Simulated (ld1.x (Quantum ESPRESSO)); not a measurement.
# Logarithmic derivatives: gallium, TM

* Element: Ga (Z = 31)
* Generator: ld1.x (Quantum ESPRESSO) 7.5
* Type: norm-conserving Troullier–Martins (Kleinman–Bylander form)
* Functional: PBE
* Relativity: scalar-relativistic
* Frozen core: [Ar]
* Valence charge: 13
* Reference configuration: 3d10 4s1.75 4p1.25
* Partial waves: 4s (bound): rc 1.55 bohr; 4p (bound): rc 1.80 bohr; 3d (bound): rc 1.20 bohr
* Local potential: all-electron potential smoothed inside 0.90 bohr (lloc = -1)
* Core correction: Bessel-smoothed model core inside 0.90 bohr

The phase is arctan(r·u′/u) with u = r·R(r), unwrapped; energies in Ry, scanned from -3 to 5 Ry. A pole is an energy at which the radial function vanishes at the test radius. The pseudo phase is shifted by a multiple of π to meet the all-electron one at the reference energy, and phase errors are pseudo minus all-electron; the curves can meet again beyond the range given. Levels narrower than the energy grid can be missing from the lists of poles.

```json
{"channel": "s", "radius (bohr)": "1.96", "reference energy (Ry)": "-0.68", "poles, all-electron": "3.02", "poles, pseudo": "2.76", "unbroken range about the reference energy with phases within 0.05 rad": "below 4.4", "phase error 1 Ry above the reference energy (rad)": "-0.005"}
{"channel": "p", "radius (bohr)": "1.96", "reference energy (Ry)": "-0.20", "poles, all-electron": "4.57", "poles, pseudo": "-0.17, 4.92", "unbroken range about the reference energy with phases within 0.05 rad": "below -0.2", "phase error 1 Ry above the reference energy (rad)": "-3.073"}
{"channel": "d", "radius (bohr)": "1.96", "reference energy (Ry)": "-1.44", "poles, all-electron": "-1.26", "poles, pseudo": "-1.26", "unbroken range about the reference energy with phases within 0.05 rad": "below 2.1", "phase error 1 Ry above the reference energy (rad)": "+0.002"}
```

Note: ghost states, extra bound levels that the all-electron valence spectrum of the same l lacks: s at -171.7 eV, p at -2.20 eV. A true bound ghost makes a file unfit for plane-wave use.

Phases in the p channel:

```tsv
E (Ry)	all-electron	pseudo
-3.00	1.241	1.231
-2.76	1.224	1.214
-2.52	1.205	1.195
-2.28	1.183	1.172
-2.04	1.157	1.146
-1.80	1.127	1.115
-1.56	1.090	1.079
-1.32	1.045	1.034
-1.08	0.989	0.978
-0.84	0.918	0.907
-0.60	0.824	0.815
-0.36	0.697	0.693
-0.12	0.525	-2.609
0.12	0.292	-2.827
0.36	-0.001	-3.098
0.60	-0.317	-3.396
0.84	-0.602	-3.675
1.08	-0.826	-3.902
1.32	-0.991	-4.074
1.56	-1.112	-4.203
1.80	-1.203	-4.301
2.04	-1.273	-4.375
2.28	-1.328	-4.435
2.52	-1.373	-4.482
2.76	-1.410	-4.522
3.00	-1.441	-4.555
3.24	-1.467	-4.583
3.48	-1.491	-4.608
3.72	-1.511	-4.630
3.96	-1.530	-4.649
4.20	-1.547	-4.667
4.44	-1.563	-4.683
4.68	-1.577	-4.698
4.92	-1.591	-4.712
```

Run time: the run behind this needed 5 s of wall time on one thread (processor not recorded).
